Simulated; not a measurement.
Ge(OAc)2 (C4H6GeO4). Total charge 0; singlet. Geometry PBE-D4/def2-SVP, basis def2-TZVP.

```
run  HOMO (eV)  LUMO (eV)
  A      -7.37      -0.69
  B      -8.50       0.25
  C      -6.18      -1.62
  D      -6.45      -1.41
  E      -6.89      -1.07
```

Problem. The runs used BHLYP, PBE, PBE0, r2SCAN, r2SCANh. Estimate which is which.

Solution. A PBE0 (25 % exact exchange); B BHLYP (50 % exact exchange); C PBE (0 % exact exchange); D r2SCAN (0 % exact exchange); E r2SCANh (10 % exact exchange). Exact exchange lowers occupied and raises empty levels; among semilocal functionals meta-GGAs tend to open the gap a little, and such runs are hard to tell apart. The gap grows from 4.56 eV (PBE) to 8.75 eV (BHLYP).

Timing: 5 timed runs behind this (inputs of 15 atoms) took 9.5 to 19 s of wall time each (median 16 s), on 4 threads of Arm Neoverse V1. The hosts were shared with other jobs. The program was a development build.
